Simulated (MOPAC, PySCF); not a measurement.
C$_{2}$HNO, SMILES `[C-]#[N+]C=O`, neutral singlet in the gas phase. 

Cartesian coordinates (Å):
```xyz
5

C      1.9578    -0.1013     0.1192
N      0.8044    -0.0076    -0.0717
C     -0.5738     0.0323    -0.3292
O     -1.2536     0.9772    -0.0792
H     -0.9348    -0.9006    -0.7809
```
Charge 0, multiplicity 1.

All levels are single points at this geometry (B3LYP-D3(BJ)/def2-TZVP); Pople sets use spherical d functions. Orbital energies aren't observables, and empty levels follow the basis.

B3LYP/6-311+G** in PySCF gives gap (eV) = 6.06.

Problem. Estimate the gap (eV) from each of these levels: B3LYP-D3(BJ)/def2-TZVP in PySCF; M06-2X/def2-TZVP in PySCF; PBE-D3(BJ)/def2-TZVP in PySCF; B3LYP/3-21G in PySCF; B3LYP/6-31G* in PySCF; BP86/6-31G* in PySCF; SVWN5/6-31G* in PySCF; HF/3-21G in PySCF; HF/6-31G* in PySCF; AM1 in MOPAC; PM3 in MOPAC; PM6 in MOPAC.

Solution. 
| level | gap (eV) |
|---|---|
| B3LYP-D3(BJ)/def2-TZVP in PySCF | 6.09 |
| M06-2X/def2-TZVP in PySCF | 9.26 |
| PBE-D3(BJ)/def2-TZVP in PySCF | 3.78 |
| B3LYP/3-21G in PySCF | 6.10 |
| B3LYP/6-31G* in PySCF | 6.12 |
| BP86/6-31G* in PySCF | 3.81 |
| SVWN5/6-31G* in PySCF | 3.61 |
| HF/3-21G in PySCF | 15.41 |
| HF/6-31G* in PySCF | 15.42 |
| AM1 in MOPAC | 11.58 |
| PM3 in MOPAC | 11.29 |
| PM6 in MOPAC | 10.56 |
